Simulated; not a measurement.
Correlation energies from several functionals, in hartree. Species: V11+ [Ne] 3s2; Au+ [Xe] 4f14 5d10; Og [Rn] 5f14 6d10 7s2 7p6. All-electron calculation, non-relativistic Kohn-Sham, exchange-only B88, spin-polarised, spherical densities, point nucleus. Program: a radial shooting solver on a logarithmic mesh with Libxc functionals. Every spin shell is full or empty, so the densities are truly spherical. Functionals are evaluated on that one density, not self-consistently.

PW92: V11+ -1.1850; Au+ -8.1711; Og -12.883
PZ: V11+ -1.1846; Au+ -8.1773; Og -12.905
Wigner: V11+ -0.65017; Au+ -4.2338; Og -6.4039
Chachiyo: V11+ -1.1698; Au+ -8.0812; Og -12.759
PBE: V11+ -0.47577; Au+ -4.8127; Og -7.8549
PBEsol: V11+ -0.56966; Au+ -5.3844; Og -8.7200
LYP: V11+ -0.56334; Au+ -4.2617; Og -6.5793
PW91: V11+ -0.54746; Au+ -5.1617; Og -8.3869
AM05: V11+ -1.0697; Au+ -7.6996; Og -12.233
OP (B88): V11+ -0.54772; Au+ -4.1826; Og -6.4958
TPSS: V11+ -0.48072; Au+ -4.8103; Og -7.8492
SCAN: V11+ -0.48829; Au+ -4.8452; Og -7.9052
r2SCAN: V11+ -0.49336; Au+ -4.8582; Og -7.9095
B95: V11+ -0.64479; Au+ -5.9632; Og -9.8515
Tao-Mo: V11+ -0.43733; Au+ -4.7051; Og -7.7185

Cost: 3 timed runs behind this took 0.16 to 0.52 s of wall time each, on one thread (processor not recorded).
